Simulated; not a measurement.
Results of a calculation; reference values are marked as such.
Ac4+, 85 electrons, occupied as [Xe] 4f14 5d10 6s1.5 6p5.5 (fractional occupations, a model configuration). Code: a radial shooting solver on a logarithmic mesh with Libxc functionals. Model: Dirac Kohn-Sham, PW91, spin-unpolarised, spherical densities, finite nucleus; open shells fill j = l - 1/2 first; Fermi nuclear charge, rms radius 5.6697 fm. Some entries of the table are withheld. Estimate them.

| orbital | occ. | eigenvalue (hartree) | <1/r> (bohr^-1) |
|---|---|---|---|
| 1s1/2 | 2 | -3924.869 | 115.6 |
| 2s1/2 | 2 | -724.9531 | 29.03 |
| 2p1/2 | 2 | -698.9388 | 29.00 |
| 2p3/2 | 4 | -579.4942 | 21.93 |
| 3s1/2 | 2 | -181.7438 | 10.60 |
| 3p1/2 | 2 | -169.7954 | (1) |
| 3p3/2 | 4 | -142.5232 | (2) |
| 3d3/2 | 4 | -123.1430 | 8.552 |
| 3d5/2 | 6 | -117.5154 | 8.163 |
| 4s1/2 | 2 | -46.13971 | 4.535 |
| 4p1/2 | 2 | -40.78803 | 4.427 |
| 4p3/2 | 4 | -33.80079 | 3.785 |
| 4d3/2 | 4 | -25.14891 | 3.601 |
| 4d5/2 | 6 | -23.85325 | 3.464 |
| 4f5/2 | 6 | -12.51590 | 3.181 |
| 4f7/2 | 8 | -12.18953 | 3.129 |
| 5s1/2 | 2 | -10.92217 | 1.982 |
| 5p1/2 | 2 | (3) | 1.870 |
| 5p3/2 | 4 | (4) | 1.636 |
| 5d3/2 | 4 | -4.37346 | (5) |
| 5d5/2 | 6 | -4.14473 | (6) |
| 6s1/2 | 1.5 | -2.73248 | 0.8444 |
| 6p1/2 | 2 | -2.14687 | 0.7553 |
| 6p3/2 | 3.5 | -1.86746 | 0.6703 |
| 5f5/2 | 0 | -1.22918 | 0.8389 |
| 5f7/2 | 0 | -1.20721 | 0.8227 |
| 7s1/2 | 0 | -1.05041 | 0.3984 |

Answer. 
(1) 3p1/2 <1/r> (bohr^-1): 10.51
(2) 3p3/2 <1/r> (bohr^-1): 8.649
(3) 5p1/2 eigenvalue (hartree): -8.90273
(4) 5p3/2 eigenvalue (hartree): -7.33149
(5) 5d3/2 <1/r> (bohr^-1): 1.407
(6) 5d5/2 <1/r> (bohr^-1): 1.358

Run time: the calculation behind this needed 0.2 s of wall time on one thread (processor not recorded).
